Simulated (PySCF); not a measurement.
Zr(C5H4Cl)Cl3: computed shieldings and shifts

Zr(C5H4Cl)Cl3, C5H4Cl4Zr, point group C1.

Geometry (Å), atoms numbered from 1 in this order:
```xyz
14

Zr    0.0977    0.0242   -1.3538
C     0.5138   -0.9846    0.9018
Cl    1.3885   -2.4556    0.9791
C    -0.8914   -0.8711    0.7662
C    -1.1941    0.5108    0.7147
C     0.0177    1.2370    0.8164
C     1.0833    0.3121    0.9303
H    -1.5914   -1.7017    0.7033
H    -2.1876    0.9414    0.5938
H     0.1168    2.3216    0.7879
H     2.1448    0.5365    1.0135
Cl    2.3331    0.0425   -2.0865
Cl   -0.9201    1.8809   -2.3699
Cl   -0.9307   -1.8377   -2.3535
```

GIAO calculations in PySCF 2.14.0 with density-fitted response routines on the PBE0-D3(BJ)/def2-SVP structure: isolated species, scalar relativity only through the core potential, equivalent atoms averaged; basis pcSseg-1 (def2-TZVP on Zr).

Problem. Give the isotropic shieldings (ppm) with KT2, PBE0.

Solution. 
```
             atoms                             environment    KT2   PBE0
    Cl12/Cl13/Cl14                   chlorine bonded to Zr    436    471
               Cl3                    chlorine bonded to C    715    735
                C2            carbon bonded to 2 C, Cl, Zr   61.0   54.3
             C4/C7             carbon bonded to 2 C, Zr, H   71.9   64.0
             C5/C6             carbon bonded to 2 C, Zr, H   74.1   66.2
            H8/H11  hydrogen on a carbon bonded to 2 C, Zr  24.76  24.61
            H9/H10  hydrogen on a carbon bonded to 2 C, Zr  24.93  24.83
HOMO–LUMO gap (eV)                                       –   3.66   5.59
```

Problem. And the chemical shifts, against references computed in the same way?

Solution. 
```json
{"atoms": "Cl12/Cl13/Cl14", "nucleus, reference": "35Cl, HCl", "KT2": "507", "PBE0": "473"}
{"atoms": "Cl3", "nucleus, reference": "35Cl, HCl", "KT2": "228", "PBE0": "209"}
{"atoms": "C2", "nucleus, reference": "13C, TMS", "KT2": "122.2", "PBE0": "130.2"}
{"atoms": "C4/C7", "nucleus, reference": "13C, TMS", "KT2": "111.3", "PBE0": "120.5"}
{"atoms": "C5/C6", "nucleus, reference": "13C, TMS", "KT2": "109.1", "PBE0": "118.2"}
{"atoms": "H8/H11", "nucleus, reference": "1H, TMS", "KT2": "6.42", "PBE0": "6.65"}
{"atoms": "H9/H10", "nucleus, reference": "1H, TMS", "KT2": "6.25", "PBE0": "6.43"}
```

Problem. Which part of the shielding of Cl12/Cl13/Cl14 depends on the functional?

Solution. Diamagnetic: KT2 1151, PBE0 1149 ppm; paramagnetic: KT2 -715, PBE0 -678 ppm. The diamagnetic part, set mainly by inner electrons, hardly moves; the paramagnetic part goes with low-lying magnetically allowed excitations and carries the spread.

Zr is described by an effective core potential, so it has no shielding of its own here; spin–orbit effects on the atoms bonded to it, which can be large, are absent, and the values of these neighbours are rough. The averaged Cl atoms aren't alike in the static structure (σ from 399 to 455 ppm); the average presumes fast exchange among these sites.

Wall-clock times with 14 atoms in the input: KT2/pcSseg-1 Zr:def2-TZVP NMR shielding, 2.9 min; PBE0/pcSseg-1 Zr:def2-TZVP NMR shielding, 3 min. They ran on one thread of Intel Xeon at 2.5 GHz. This isn't a like-for-like benchmark. The hosts were shared, so the times are rough.
